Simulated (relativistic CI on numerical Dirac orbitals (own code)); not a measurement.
## Level scheme of Pr²⁺

Method of calculation: Dirac-Coulomb-Breit CI, KLI orbitals optimised for each configuration, a model potential for QED, valence Slater integrals scaled by 0.8 (own radial code, finite nucleus).

Configurations in the expansion (outside the closed core [Xe]): 4f3.

The lowest level is 4f3 4I°_9/2, with 97 % of that term; Hund's rules for 4f3 give 4I° with J = 9/2, in agreement.

| No. | Configuration | Term | J | E (eV) | % | Next component (%) | jj configuration (%) |
| --- | --- | --- | --- | --- | --- | --- | --- |
| 1 | 4f3 | 4I° | 9/2 | 0.0000 | 97 | 3 2H° | 4f5/2^3 (60) |
| 2 | 4f3 | 4I° | 11/2 | 0.1675 | 99 | 1 2H° | 4f5/2^2 4f7/2 (86) |
| 3 | 4f3 | 4I° | 13/2 | 0.3477 | 100 |  | 4f5/2 4f7/2^2 (81) |
| 4 | 4f3 | 4I° | 15/2 | 0.5365 | 99 | 1 2K° | 4f7/2^3 (52) |
| 5 | 4f3 | 2H° | 9/2 | 1.2388 | 77 | 15 2G° | 4f5/2^2 4f7/2 (41) |
| 6 | 4f3 | 4F° | 3/2 | 1.2664 | 95 | 4 2D° | 4f5/2^2 4f7/2 (41) |
| 7 | 4f3 | 4F° | 5/2 | 1.3560 | 98 | 2 2D° | 4f5/2^2 4f7/2 (71) |
| 8 | 4f3 | 4S° | 3/2 | 1.4341 | 95 | 4 2P° | 4f5/2^2 4f7/2 (53) |
| 9 | 4f3 | 4F° | 7/2 | 1.4348 | 90 | 10 2G° | 4f5/2^2 4f7/2 (59) |
| 10 | 4f3 | 2H° | 11/2 | 1.5230 | 97 | 2 4G° | 4f5/2 4f7/2^2 (65) |
| 11 | 4f3 | 4F° | 9/2 | 1.5281 | 80 | 11 2H° | 4f5/2 4f7/2^2 (78) |
| 12 | 4f3 | 2G° | 7/2 | 1.7430 | 82 | 10 4F° | 4f5/2 4f7/2^2 (51) |
| 13 | 4f3 | 2K° | 13/2 | 1.8884 | 99 | 1 2I° | 4f5/2^2 4f7/2 (67) |
| 14 | 4f3 | 4G° | 5/2 | 1.9125 | 99 | 1 2F° | 4f5/2^2 4f7/2 (42) |
| 15 | 4f3 | 2G° | 9/2 | 1.9858 | 63 | 14 4G° | 4f7/2^3 (65) |
| 16 | 4f3 | 4G° | 7/2 | 2.0389 | 92 | 8 2G° | 4f5/2^2 4f7/2 (62) |
| 17 | 4f3 | 2K° | 15/2 | 2.0750 | 96 | 3 2L° | 4f5/2^2 4f7/2 (43) |
| 18 | 4f3 | 4G° | 9/2 | 2.1712 | 84 | 14 2G° | 4f5/2 4f7/2^2 (63) |
| 19 | 4f3 | 2D° | 3/2 | 2.2013 | 48 | 45 2P° | 4f5/2 4f7/2^2 (52) |
| 20 | 4f3 | 4G° | 11/2 | 2.2854 | 96 | 4 2H° | 4f5/2 4f7/2^2 (46) |
| 21 | 4f3 | 2P° | 1/2 | 2.3766 | 98 | 2 4D° | 4f5/2 4f7/2^2 (57) |
| 22 | 4f3 | 2D° | 5/2 | 2.4074 | 98 | 2 4F° | 4f5/2 4f7/2^2 (70) |
| 23 | 4f3 | 2P° | 3/2 | 2.6495 | 50 | 47 2D° | 4f7/2^3 (79) |
| 24 | 4f3 | 2I° | 11/2 | 2.9913 | 90 | 9 2H° | 4f5/2^2 4f7/2 (69) |
| 25 | 4f3 | 2L° | 15/2 | 3.0497 | 97 | 3 2K° | 4f5/2^2 4f7/2 (50) |
| 26 | 4f3 | 2I° | 13/2 | 3.0946 | 99 | 1 2K° | 4f5/2 4f7/2^2 (86) |
| 27 | 4f3 | 4D° | 3/2 | 3.1236 | 80 | 19 2D° | 4f5/2^2 4f7/2 (72) |
| 28 | 4f3 | 4D° | 5/2 | 3.1558 | 79 | 19 2D° | 4f5/2^2 4f7/2 (63) |
| 29 | 4f3 | 4D° | 1/2 | 3.1728 | 98 | 2 2P° | 4f5/2^2 4f7/2 (57) |
| 30 | 4f3 | 2L° | 17/2 | 3.1934 | 100 |  | 4f5/2 4f7/2^2 (100) |
| 31 | 4f3 | 4D° | 7/2 | 3.3511 | 99 | 1 2F° | 4f5/2 4f7/2^2 (67) |
| 32 | 4f3 | 2H° | 9/2 | 3.4435 | 99 | 1 2G° | 4f5/2 4f7/2^2 (54) |
| 33 | 4f3 | 2D° | 3/2 | 3.5462 | 81 | 19 4D° | 4f5/2 4f7/2^2 (74) |
| 34 | 4f3 | 2H° | 11/2 | 3.5502 | 90 | 9 2I° | 4f5/2 4f7/2^2 (48) |
| 35 | 4f3 | 2D° | 5/2 | 3.6786 | 66 | 21 4D° | 4f5/2 4f7/2^2 (43) |
| 36 | 4f3 | 2F° | 5/2 | 4.0928 | 84 | 14 2D° | 4f5/2 4f7/2^2 (40) |
| 37 | 4f3 | 2F° | 7/2 | 4.2454 | 98 | 1 4D° | 4f7/2^3 (44) |
| 38 | 4f3 | 2G° | 9/2 | 5.1459 | 99 |  | 4f5/2 4f7/2^2 (60) |
| 39 | 4f3 | 2G° | 7/2 | 5.2363 | 99 | 1 2F° | 4f5/2 4f7/2^2 (59) |
| 40 | 4f3 | 2F° | 7/2 | 7.2518 | 99 |  | 4f5/2^2 4f7/2 (59) |
| 41 | 4f3 | 2F° | 5/2 | 7.3546 | 100 |  | 4f5/2 4f7/2^2 (87) |

Energies count from the lowest computed level; ° marks odd parity. Filled j subshells are mostly left out of the jj labels.

The mean weight of the leading LS term, summed over parents, in these 41 levels is 90 %, and that of the leading jj configuration (from the same eigenvectors) 61 %, so LS coupling describes them better.

One configuration and one scale for all Slater integrals: terms of lower spin can come out thousands of cm⁻¹ low, and their order can be wrong. 30 of the 80 excited levels that our extract of the measured tables holds in this range could be paired (the sources list more); they are missed by 1097 cm⁻¹ on average and 5397 at most, and levels without a partner can miss by more. Some levels of the ground configuration have no partner and can miss by 10 % or more.

Landé's interval rule says that E(J) − E(J−1) = AJ with one A. For the ground term the intervals give A = 245.7, 223.6, 203.1 cm⁻¹ for J = 11/2, 13/2, 15/2; the multiplet is regular.

LS names give the leading component of a level, which can be under half, so a name can repeat, a term be missing and a line seem to break the LS rules.

Run time: the run behind this needed 0.13 s (wall time) on one thread (processor not recorded).
